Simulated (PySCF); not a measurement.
# 29Si chemical shifts

PySCF 2.14 calculation with shieldings: GIAO PBE0/pcSseg-1 and geometry from GFN2-xTB; single conformer, no solvent model, relativity neglected, averaged over atoms made equivalent by symmetry, fast rotation or ring inversion.

Shieldings were converted by a linear fit to measured shifts: 29Si: δ = 279.94 − 0.822σ (rms 8.9 ppm, 72 shifts, 25.8 ppm with the 6 outliers that the fit left out vs TMS, solution or neat liquid). A few per cent of atoms miss by over 2 rms, more outside the fitted compound classes.

Task: Give the 29Si shifts of `C=C[Si@@H]1CC=C(CF)C1`, `C[C@@H](C=O)O[Si@@H](P)O[SiH3]`, `N#CC[C@@H]1[SiH2][SiH2][SiH2]C1=O`.

Result: 
```json
{"compound": "C=C[Si@@H]1CC=C(CF)C1", "environment": "silicon bonded to 3 C, H, in a 5-membered ring", "δ (ppm)": "-10.7"}
{"compound": "[CH3:1][C@@H:2]([CH:3]=[O:4])[O:5][Si@@H:6]([PH2:7])[O:8][SiH3:9]", "environment": "Si6: silicon bonded to 2 O, P, H", "δ (ppm)": "-28.8"}
{"compound": "[CH3:1][C@@H:2]([CH:3]=[O:4])[O:5][Si@@H:6]([PH2:7])[O:8][SiH3:9]", "environment": "Si9: silicon bonded to O, 3 H", "δ (ppm)": "-44.3"}
{"compound": "[N:1]#[C:2][CH2:3][C@@H:4]1[SiH2:5][SiH2:6][SiH2:7][C:8]1=[O:9]", "environment": "Si5: silicon bonded to C, Si, 2 H, in a 5-membered ring", "δ (ppm)": "-65.2"}
{"compound": "[N:1]#[C:2][CH2:3][C@@H:4]1[SiH2:5][SiH2:6][SiH2:7][C:8]1=[O:9]", "environment": "Si7: silicon bonded to C, Si, 2 H, in a 5-membered ring", "δ (ppm)": "-82.6"}
{"compound": "[N:1]#[C:2][CH2:3][C@@H:4]1[SiH2:5][SiH2:6][SiH2:7][C:8]1=[O:9]", "environment": "Si6: silicon bonded to 2 Si, 2 H, in a 5-membered ring", "δ (ppm)": "-114.3"}
```

Task: Order these by 29Si shift, lowest first.
A. C#CCC[Si]1(F)CCC1
B. [SiH3]Cc1csc2cc[nH]c12
C. Cc1ncnnc1OC[SiH3]
D. C=C[Si@@H]1CC=C(CF)C1
E. C[Si]1(F)OC(=O)C(=O)O1

Result: C (-81.6 ppm, silicon bonded to C, 3 H), B (-65.6 ppm, silicon bonded to C, 3 H), E (-30.5 ppm, silicon bonded to C, F, 2 O, in a 5-membered ring), D (-10.7 ppm, silicon bonded to 3 C, H, in a 5-membered ring), A (30.2 ppm, silicon bonded to 3 C, F, in a 4-membered ring).

Run times: 8 timed runs behind this (PBE0/pcSseg-1 NMR shielding; inputs of 12 to 20 atoms) needed 24 s to 3.1 min of wall time each (median 1.7 min), on one thread of various AMD EPYC, Arm Neoverse and Intel Xeon processors. The hosts were shared, so the times are rough.
